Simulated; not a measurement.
The numbers below are computed, except where a source is named.
Q: These are the eigenvalues of the occupied orbitals of an atom or ion with whole-number occupations (eV). Level of theory: scalar-relativistic Kohn-Sham, AM05, spin-polarised, spherical densities, finite nucleus; Fermi nuclear charge, rms radius of each element as measured or else 0.836 A^(1/3) + 0.57 fm (a radial shooting solver on a logarithmic mesh with Libxc functionals).

orbital  eigenvalue
1s        -149837.2
2s        -29194.57
2p        -23249.89
3s        -7602.125
3p        -5989.555
3d        -4807.398
4s        -2043.913
4p        -1519.481
4d        -1069.192
4f        -619.3491
5s        -471.9476
5p        -302.2170
5d        -146.4463
6s         -63.8136
6p         -25.7357
5f          -5.8541
7s          -4.0792

Which element is it, and in what charge state? The configuration may be excited. Open shells, if any, are filled with parallel spins first.

A: Z = 102, nobelium, charge 0: No in [Rn] 5f14 7s2. The list shows which subshells hold electrons but not how many an open one holds; the 1s level, -5506.4 hartree, gives Z - s = 104.9 by -(Z - s)^2/2, which with screening and relativity narrows Z to a few neighbours, and the depths of the outer levels then fix element, charge and occupations together.

The run behind this needed 0.42 s of wall time on one thread (processor not recorded).
